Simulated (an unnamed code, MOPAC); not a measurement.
adamantane-like cage (HSn)3(cyclopentylSn)O6, neutral singlet in the gas phase. In the def2 sets core potentials replace the inner electrons of Sn.

Z-matrix (Å, degrees):
```
Sn
O 1 2.0021
Sn 2 1.9910 1 118.84
O 3 1.9945 2 104.99 1 -54.78
O 3 1.9948 2 104.84 1 55.13
Sn 5 1.9948 3 118.11 2 -54.72
O 6 1.9908 5 104.84 3 54.72
O 6 1.9945 7 104.98 1 54.77
Sn 8 1.9955 6 118.18 7 -54.76
O 9 1.9876 8 104.81 6 54.80
H 6 1.7009 7 114.19 1 179.87
H 3 1.7009 2 114.17 1 -179.87
H 9 1.7011 10 114.59 1 -179.99
C 1 2.1457 2 117.28 3 174.60
H 14 1.1019 1 107.35 2 60.57
C 14 1.5363 15 110.74 1 -122.93
H 16 1.1001 14 113.20 15 45.83
H 16 1.1030 17 107.39 14 -121.20
C 14 1.5375 15 110.95 16 -114.09
H 19 1.1000 14 112.93 15 -43.77
H 19 1.1024 20 107.27 14 120.89
C 16 1.5446 17 113.38 18 -121.87
H 22 1.1003 16 111.66 17 86.45
H 22 1.1013 23 106.80 16 119.95
C 19 1.5494 20 113.29 21 121.57
H 25 1.1002 19 111.08 20 -93.27
H 25 1.1007 26 106.71 19 -120.35
```
Charge 0, multiplicity 1.

All levels are single points at this geometry (B3LYP-D3(BJ)/def2-SVP); Pople sets use spherical d functions. Orbital energies aren't observables, and empty levels follow the basis.

PBE-D3(BJ)/def2-SVP in the unnamed code gives HOMO (eV) = -6.24.

Task: Estimate the HOMO (eV) from each of these levels: B3LYP-D3(BJ)/def2-SVP in the unnamed code; CAM-B3LYP-D3(BJ)/def2-SVP in the unnamed code; PM3 in MOPAC; PM6 in MOPAC; PM7 in MOPAC.

Result: 
| level | HOMO (eV) |
|---|---|
| B3LYP-D3(BJ)/def2-SVP in the unnamed code | -7.62 |
| CAM-B3LYP-D3(BJ)/def2-SVP in the unnamed code | -9.17 |
| PM3 in MOPAC | -10.58 |
| PM6 in MOPAC | -10.27 |
| PM7 in MOPAC | -9.44 |
